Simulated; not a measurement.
Ir73+, configuration 1s1 2s2 3d1 (not the ground configuration). All-electron calculation, scalar-relativistic Kohn-Sham, exchange-only B88, spin-polarised, spherical densities, point nucleus; open shells are filled with parallel spins first (spin-orbit coupling, left out, can overturn this in heavy ions). Program: a radial shooting solver on a logarithmic mesh with Libxc functionals.

Unscreened Slater integrals over Kohn-Sham orbitals (hartree). They are taken over the spin-up orbitals. Empty in this configuration: 2p.

F0(3d,3d): 6.5691
F2(3d,3d): 3.4414
F4(3d,3d): 2.2379
F0(3d,2s): 8.0777
G2(3d,2s): 2.4122
F0(3d,1s): 8.5207
G2(3d,1s): 0.073590
F0(3d,2p): 8.1883
F2(3d,2p): 2.7070
G1(3d,2p): 2.6725
G3(3d,2p): 1.5484
F0(2s,2s): 12.930
F0(2s,1s): 18.338
G0(2s,1s): 1.9625
F0(2s,2p): 13.595
G1(2s,2p): 7.7067
F0(1s,1s): 55.110
F0(1s,2p): 19.905
G1(1s,2p): 4.0194
F0(2p,2p): 14.674
F2(2p,2p): 6.9714

Derived for the open shells (J is the average intra-shell exchange parameter used in DFT+U). 3d: Racah B = F2/49 - 5 F4/441 = 0.04486 hartree, C = 35 F4/441 = 0.1776 hartree, C/B = 3.96, F4/F2 = 0.650, J = (F2 + F4)/14 = 0.4057 hartree.

Run time: the calculation behind this took 0.11 s of wall time on one thread (processor not recorded).
